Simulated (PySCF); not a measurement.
**Correlation energy of Rn⁶⁹⁺ (radon, charge +69)**

[Ne] 3s2 3p5, 2P determinant. Calculation: PySCF 2.14, in an even-tempered Gaussian basis (17 s from 21 bohr⁻², ratio 2.5; 13 p from 28 bohr⁻², ratio 2.5; 4 d from 110 bohr⁻², ratio 2.7; 4 f from 170 bohr⁻², ratio 2.7); the spin-free X2C one-electron Hamiltonian (Gaussian nucleus). Frozen: 1s2; 15 electrons correlated; the 20 highest virtual orbitals of each spin left out.

| level | correlation energy (mhartree) |
| --- | --- |
| CCSD | -695.19 |
| (T) | -0.49 |
| CCSD(T) | -695.68 |

Diagnostics: T1 = 0.00019, D1 = 0.0008, largest double amplitude 0.012.

Question: Is a single reference adequate?

Answer: Yes, within this model without spin-orbit coupling: T1 lies below 0.03 and no double amplitude reaches 0.07.

At this charge the one-electron X2C treatment keeps the bare 1/r₁₂, with no two-electron picture change or Breit term. The effect here is smaller than on the frozen 1s shell; and a scalar Hamiltonian misses the large spin-orbit splitting of the p shells, which matters for ns² → np² pairs.
